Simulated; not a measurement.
C$_{2}$H$_{3}$N, triplet, at a GFN2-xTB geometry (a higher spin typed on purpose: for a closed-shell molecule this is an excited state).

The program was given this input:
Input:
```yaml
crystal:
  periodic: [false, false, false]
  atoms:
    - {symbol: C, position_ang: [-1.07799219, 0.02838501, 0.00627118]}
    - {symbol: C, position_ang: [0.34217185, -0.47008600, 0.13522217]}
    - {symbol: N, position_ang: [1.23983392, 0.32551057, -0.11379751]}
    - {symbol: H, position_ang: [-1.55551587, -0.60779227, -0.73783391]}
    - {symbol: H, position_ang: [-1.53194100, -0.09395255, 0.98882234]}
    - {symbol: H, position_ang: [-1.17645856, 1.07337678, -0.30336599]}
basis:
  gaussian:
    orbitals: pcseg-1.json
magnetization: {spin_polarized: true, initial_magnetization: 2}
correlation: {method: mp2, electrons: outside_noble_gas}
```
The basis file holds pcseg-1 in the JSON format of the Basis Set Exchange.

Problem. What does this run give for the MP2 correlation energy, SCF-reference <S^2>, number of basis functions, total energy?

Solution. 
```json
{
 "MP2 correlation energy": "-0.3688 Eh",
 "SCF-reference <S^2>": "2.009",
 "number_of_basis_functions": "57",
 "total_energy": "-132.118329 Ha"
}
```
